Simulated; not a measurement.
Tetraazaporphyrin complexes: r2SCAN-D4/def2-TZVP single points on relaxed structures, gas phase. Core potentials for Rh, no spin–orbit coupling. Binding counts from free atoms in the multiplicity of their measured ground term, without zero-point energy. Singlets are spin-restricted. Sets without diffuse functions give affinities that are too small. Names give formal oxidation states. A dash marks a value that wasn't run or was left out as unsound. The structures are stationary points that may keep the symmetry of their start. Remarks come from the PBE and PBE0 runs and from stability tests at other levels; not every state was tested. HOMO above LUMO (over both spins in singlets and doublets, within one spin in higher multiplets; at PBE or PBE0), or a gap under 0.15 eV within one spin, warns that the state may not be the lowest or that an electron is smeared out.

```
                             species  atoms    state         geometry  HOMO (eV)  LUMO (eV)  gap (eV)  vertical IE (eV)  vertical EA (eV)  binding per atom (eV)          lowest of the spins relaxed  point group (within 0.1 Å)                                                                                                                                                                                       remarks
    Ca tetraazaporphyrin (C16H8CaN8)     33  singlet  PBE-D4/def2-SVP      -5.44      -3.55      1.89                 –                 –                   5.42                                    –                         C4v                                                                                                                                     gap within one spin near zero at PBE or PBE0 (-1 doublet)
RhCl tetraazaporphyrin (C16H8ClN8Rh)     34  singlet  PBE-D4/def2-SVP      -5.93      -4.32      1.61              7.63              2.46                   5.36          singlet, of singlet/triplet                         C4v                                           restricted SCF unstable in HF, gap within one spin near zero at PBE or PBE0 (+1 doublet), gap within one spin near zero at PBE or PBE0 (-1 doublet)
CoCl tetraazaporphyrin (C16H8ClCoN8)     34  singlet  PBE-D4/def2-SVP      -5.90      -4.48      1.42              7.58              2.72                   5.35  singlet, of singlet/triplet/quintet                         C4v  restricted SCF unstable in HF, gap within one spin near zero at PBE or PBE0 (+1 doublet), spin-contaminated (⟨S²⟩ up to 1.06) (+1 doublet), spin-contaminated (⟨S²⟩ up to 0.84) (-1 doublet)
```

The gap (eV) runs from 1.42 (CoCl tetraazaporphyrin) to 1.89 (Ca tetraazaporphyrin).

Time and hardware: 16 of the runs behind this (inputs of 33 to 34 atoms) needed 3.3 to 53 s of wall time each (median 18 s), on one NVIDIA H100 GPU, with 2 to 4 threads of AMD EPYC 7R13. Among them: r2SCAN-D4/def2-TZVP single point (10 runs), 4.9 to 53 s each; PBE-D4/def2-SVP relaxation (3 runs), 16 to 40 s each. Launch command of the longest: `dft run in.yaml --threads 2 --pin off --events-out ev --progress --plain --max-ram 32768MiB --backend cuda --devices 0, --max-vram 18GiB`. Each time covers all that its run computed. The hosts and some GPUs were shared with other jobs. The program was a development build.
